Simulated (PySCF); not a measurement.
Job file and geometry (Å, from GFN2-xTB) of an NMR shielding run on `InChI=1S/C5H11BO3/c1-3-5(2)4-9-6(7)8/h7-8H,2-4H2,1H3`, PySCF 2.14.0, density-fitted response routines, GIAO PBE0/pcSseg-1 NMR shielding, non-relativistic, gas phase; density fitting, a coarse starting grid and PySCF grid level 2 are the driver's defaults:

```
$ OMP_NUM_THREADS=1 python probes_run.py task.json out

{"job": {"kind": "nmr", "xc": "PBE0", "basis": "pcSseg-1"}, "charge": 0, "multiplicity": 1}
C     -1.117611     0.622111    -1.516948
C     -0.701441     0.138103    -0.358699
C     -1.005190    -1.262527     0.097260
C     -2.221092    -1.294134     1.025880
C      0.128265     0.962981     0.592026
O      1.422995     0.397027     0.755807
B      2.434703     0.657724    -0.113926
O      3.636467     0.042656     0.088441
O      2.290124     1.521830    -1.152759
H     -0.891961     1.627531    -1.827913
H     -1.698353     0.025878    -2.201242
H     -1.201929    -1.896292    -0.769179
H     -0.134891    -1.656506     0.625969
H     -2.039498    -0.703382     1.920244
H     -3.093484    -0.888950     0.518468
H     -2.439362    -2.316162     1.327033
H     -0.321747     0.966054     1.590732
H      0.216792     1.989059     0.224872
H      3.647167    -0.538754     0.847125
H      3.084899     1.616431    -1.676226
```

Problem. Write the output of this run.

Solution. 
```
coarse grid: 16600 points
cycle   1  E = -446.9836469272  dE =  1.221e+00  |g| = 1.008e+00  |ddm| = 3.842e+00
cycle   2  E = -446.8742689654  dE =  1.094e-01  |g| = 1.299e+00  |ddm| = 1.330e+00
cycle   3  E = -447.1697984692  dE = -2.955e-01  |g| = 7.207e-02  |ddm| = 7.633e-01
cycle   4  E = -447.1706595601  dE = -8.611e-04  |g| = 3.325e-02  |ddm| = 7.903e-02
cycle   5  E = -447.1709021037  dE = -2.425e-04  |g| = 9.275e-03  |ddm| = 3.190e-02
cycle   6  E = -447.1709152497  dE = -1.315e-05  |g| = 3.631e-03  |ddm| = 7.361e-03
cycle   7  E = -447.1709176608  dE = -2.411e-06  |g| = 4.407e-04  |ddm| = 2.398e-03
final grid: 159968 points
cycle   8  E = -447.2538520407  dE = -5.554e-05  |g| = 1.147e-02  |ddm| = 3.198e-02
cycle   9  E = -447.2538357744  dE =  1.627e-05  |g| = 1.489e-02  |ddm| = 1.778e-02
cycle  10  E = -447.2538791874  dE = -4.341e-05  |g| = 1.407e-03  |ddm| = 1.004e-02
cycle  11  E = -447.2538795891  dE = -4.017e-07  |g| = 2.672e-04  |ddm| = 1.061e-03
cycle  12  E = -447.2538796001  dE = -1.101e-08  |g| = 1.336e-04  |ddm| = 2.422e-04
cycle  13  E = -447.2538796037  dE = -3.632e-09  |g| = 2.730e-05  |ddm| = 1.173e-04
cycle  14  E = -447.2538796039  dE = -1.486e-10  |g| = 1.191e-05  |ddm| = 3.081e-05
converged SCF energy = -447.2538796039

GIAO shielding tensors (ppm)
atom      isotropic    diamagn.    paramagn.     s11        s22        s33       span
  0 C       65.280     254.203    -188.923    -36.814     85.566    147.089    183.902
  1 C       27.334     264.234    -236.900    -96.138     20.957    157.184    253.323
  2 C      156.807     246.387     -89.581    143.503    154.365    172.551     29.048
  3 C      169.232     246.482     -77.250    151.029    170.014    186.655     35.626
  4 C      117.981     244.443    -126.462     94.657    109.511    149.775     55.118
  5 O      243.254     398.121    -154.867    158.166    260.791    310.806    152.640
  6 B       82.708     196.959    -114.251     79.613     81.872     86.639      7.026
  7 O      250.740     386.144    -135.403    182.811    265.076    304.334    121.523
  8 O      257.647     388.535    -130.888    191.886    285.782    295.273    103.387
  9 H       26.317      32.540      -6.223     22.942     25.592     30.416      7.474
 10 H       26.440      32.365      -5.925     23.269     25.565     30.487      7.218
 11 H       29.677      32.442      -2.765     25.377     28.908     34.747      9.370
 12 H       29.171      32.559      -3.388     24.545     29.693     33.276      8.732
 13 H       30.442      30.152       0.290     25.748     30.121     35.457      9.710
 14 H       30.907      29.377       1.530     26.816     29.265     36.641      9.825
 15 H       30.499      28.073       2.426     26.231     27.423     37.844     11.613
 16 H       27.282      31.032      -3.750     23.579     26.921     31.346      7.767
 17 H       27.130      32.411      -5.281     23.681     26.998     30.712      7.031
 18 H       28.590      33.133      -4.543     21.581     25.314     38.876     17.296
 19 H       28.459      29.515      -1.056     21.476     24.123     39.776     18.300
```

Size and cost of the density-fitted run: 208 basis functions, 95 s wall time on 1 thread of an Intel Xeon, shared host; peak memory 0.94 GiB.
